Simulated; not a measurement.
Relaxation path of tellurium hexafluoride (intended: SMILES F[Te](F)(F)(F)(F)F) (positions of Te2 and F5 exchanged). Method: PBE0/def2-TZVP with def2 ECPs, restricted.

```xyz
7

F      0.9971    -1.4695    -0.6220
Te    -0.9120     0.0566    -1.6432
F      1.3299     1.1612    -0.6586
F     -1.3040    -1.1696     0.6857
F     -0.0017     0.0017    -0.0012
F      0.8846    -0.0665     1.6583
F     -0.9941     1.4861     0.5811
```
Charge 0, spin multiplicity 1.

Energy above the end point at the optimiser's evaluations (trial steps that it rejected included):

```
evaluation | kcal/mol
        1 | ############################## 426.85
        2 | ######################### 361.33
        4 | ############# 189.38
        5 | ######## 117.01
        7 | ### 37.35
        8 | # 16.17
       10 |  5.58
       11 |  3.70
       12 |  2.41
       14 |  1.03
       15 |  0.09
       17 |  0.02
       18 |  0.01
       19 |  0.00
       21 |  0.00
       22 |  0.00
       24 |  0.00
       25 |  0.00
       27 |  0.00
       28 |  0.00
```

Distances along the way (Å):

```json
[
 {"evaluation": "1", "F4–F5": "1.88", "Te2–F5": "1.88", "Te2–F6": "3.76", "F5–F6": "1.88"},
 {"evaluation": "6", "F4–F5": "2.20", "Te2–F5": "1.98", "Te2–F6": "3.39", "F5–F6": "1.44"},
 {"evaluation": "11", "F4–F5": "2.68", "Te2–F5": "3.14", "Te2–F6": "3.93", "F5–F6": "1.40"},
 {"evaluation": "17", "F4–F5": "3.15", "Te2–F5": "4.10", "Te2–F6": "4.94", "F5–F6": "1.38"},
 {"evaluation": "22", "F4–F5": "3.07", "Te2–F5": "4.01", "Te2–F6": "4.81", "F5–F6": "1.38"},
 {"evaluation": "28", "F4–F5": "3.07", "Te2–F5": "4.01", "Te2–F6": "4.81", "F5–F6": "1.38"}
]
```

Outcome: it ends as a complex of F4Te + F2 (closest contact F4···F5 3.1 Å), SMILES FF.F[Te](F)(F)F; very flat minimum (lowest mode 4 cm⁻¹; its symmetry is not resolved). Distances between the pieces and their soft modes are only loosely converged. Another start of this set ends 101.1 kcal/mol lower at this level (the intended structure, SMILES F[Te](F)(F)(F)(F)F; Oh).
